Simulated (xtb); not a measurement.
xtb input (GFN2-xTB):

```bash
xtb mol.xyz --gfn 2 --ohess tight --chrg -1 --uhf 0
```
mol.xyz:
```
3

Sb     0.06069079    -0.04130443     0.80030632
H     -0.02073113    -1.22054157    -0.45115631
H     -0.04597135     1.21236440    -0.44498944
```

GFN2-xTB takes the bent start to a linear H–Sb–H structure, although SbH₂⁻, with two lone pairs on Sb, is really bent. The energies and thermodynamic functions below belong to that linear structure.

End of the output:

```
    mode    ω/cm⁻¹     T·S(HO)/kcal·mol⁻¹    T·S(FR)/kcal·mol⁻¹   T·S(vib)
   ------------------------------------------------------------------------
   ------------------------------------------------------------------------

   temp. (K)  partition function   enthalpy   heat capacity  entropy
                                   cal/mol     cal/K/mol   cal/K/mol   J/K/mol
 298.15  VIB   1.04                   99.649      1.314      0.420
         ROT   28.5                  592.502      1.987      8.642
         INT   29.7                  692.150      3.302      9.062
         TR   0.133E+28             1481.254      4.968     40.336
         TOT                        2173.4041     8.2698    49.3975   206.6791

       T/K    H(0)-H(T)+PV         H(T)/Eh          T*S/Eh         G(T)/Eh
   ------------------------------------------------------------------------
    298.15    0.346354E-02    0.190812E-01    0.234703E-01   -0.438919E-02
   ------------------------------------------------------------------------

         :::::::::::::::::::::::::::::::::::::::::::::::::::::
Note: The following floating-point exceptions are signalling: IEEE_DENORMAL
normal termination of xtb
         ::                  THERMODYNAMIC                  ::
         :::::::::::::::::::::::::::::::::::::::::::::::::::::
         :: total free energy          -3.521866207174 Eh   ::
         ::.................................................::
         :: total energy               -3.517477022174 Eh   ::
         :: zero point energy           0.015617619654 Eh   ::
         :: G(RRHO) w/o ZPVE           -0.020006804654 Eh   ::
         :: G(RRHO) contrib.           -0.004389185000 Eh   ::
         :::::::::::::::::::::::::::::::::::::::::::::::::::::

optimized geometry written to: xtbopt.xyz

           -------------------------------------------------
          | TOTAL ENERGY               -3.517477022174 Eh   |
          | TOTAL ENTHALPY             -3.498395862576 Eh   |
          | TOTAL FREE ENERGY          -3.521866207174 Eh   |
          | GRADIENT NORM               0.000119063743 Eh/α |
          | HOMO-LUMO GAP               7.856651167710 eV   |
           -------------------------------------------------

------------------------------------------------------------------------
------------------------------------------------------------------------
 total:
 SCF:
 ANC optimizer:
 analytical hessian:
```
